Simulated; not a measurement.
`CSS[SiH2][SiH3]` + `BNC` → `BN(C)[SiH2][SiH3]` + `CSS`  (ligand exchange at the Si–S bond)

Calculated with an electronic-structure code (gas phase, PBE0-D4/def2-TZVP geometries, no zero-point term in ΔE). CBS: MP2 limit from def2 TZ/QZ plus the TZ coupled-cluster correction, frozen cores. Each species was taken in one conformer, which may not be the lowest.

`CSS[SiH2][SiH3]`:

```xyz
13

C     1.384    0.890   -2.186
S    -0.275    1.079   -1.514
S     0.108    1.804    0.374
Si    0.254   -0.099    1.367
Si   -1.810   -1.197    1.370
H     1.253    0.512   -3.203
H     1.898    1.849   -2.220
H     1.961    0.169   -1.607
H     1.313   -0.912    0.708
H     0.689    0.203    2.760
H    -2.316   -1.380   -0.014
H    -2.785   -0.387    2.148
H    -1.672   -2.532    2.015
```

`BNC`:

Z-matrix (Å, degrees):
```
C
N 1 1.444
H 1 1.090 2 109.0
H 1 1.094 2 111.6 3 119.5
H 1 1.094 2 111.6 3 -119.5
B 2 1.383 1 126.9 3 0.1
H 2 1.008 1 113.9 3 -179.9
H 6 1.197 2 118.8 1 180.0
H 6 1.199 2 118.9 1 -0.0
```

`BN(C)[SiH2][SiH3]`:

Z-matrix (Å, degrees):
```
C
N 1 1.458
H 1 1.095 2 111.0
H 1 1.090 2 109.8 3 120.1
H 1 1.094 2 111.0 3 -119.9
Si 2 1.758 1 115.8 3 60.0
B 2 1.393 1 121.8 3 -120.0
Si 6 2.336 2 112.2 1 -180.0
H 6 1.492 2 108.4 1 -57.4
H 6 1.492 2 108.4 1 57.4
H 7 1.200 2 119.4 1 180.0
H 7 1.199 2 119.8 1 -0.0
H 8 1.486 6 111.3 2 61.3
H 8 1.486 6 111.3 2 -61.3
H 8 1.490 6 107.3 2 180.0
```

`CSS`:

```xyz
7

C     0.263    0.212    0.910
S    -0.686   -1.010   -0.015
S    -0.026   -0.754   -1.925
H    -0.015    1.225    0.621
H     1.332    0.057    0.770
H     0.010    0.056    1.961
H    -0.878    0.215   -2.321
```

```csv
level,ΔE (eV)
MP2/def2-TZVPP,0.27
SCS-MP2/def2-QZVPP,0.26
MP2/CBS(def2),0.31
CCSD/CBS(def2),0.26
```

**Question.** What does CCSD(T)/CBS give? (Estimate.)

**Answer.** Computed: +0.28 eV. The listed levels differ from it by -0.01, -0.02, 0.03, -0.02 eV.

Largest T1 diagnostic among the species: 0.013.

CCSD(T)/CBS has its own doubt, a few kJ/mol and more with outer-core shells, so smaller differences from it don't rank the levels.

Wall times of runs on species here (7 to 15 atoms): PBE0-D4/def2-TZVPP single point (4 runs), 0.85 to 6.5 s each; PBE0-D4/def2-TZVP relaxation (4 runs), 4.7 to 38 s each; MP2/def2-QZVPP single point (4 runs), 4.6 to 42 s each; PBE0-D4/def2-TZVP vibrational analysis (3 runs), 28 s to 4.5 min each; CCSD(T)/def2-TZVPP single point (4 runs), 10 s to 18 min each. They ran on 2 to 4 threads of Arm Neoverse V1 or Arm Neoverse V2 (where recorded). Some hosts were shared, and the program was a development build.
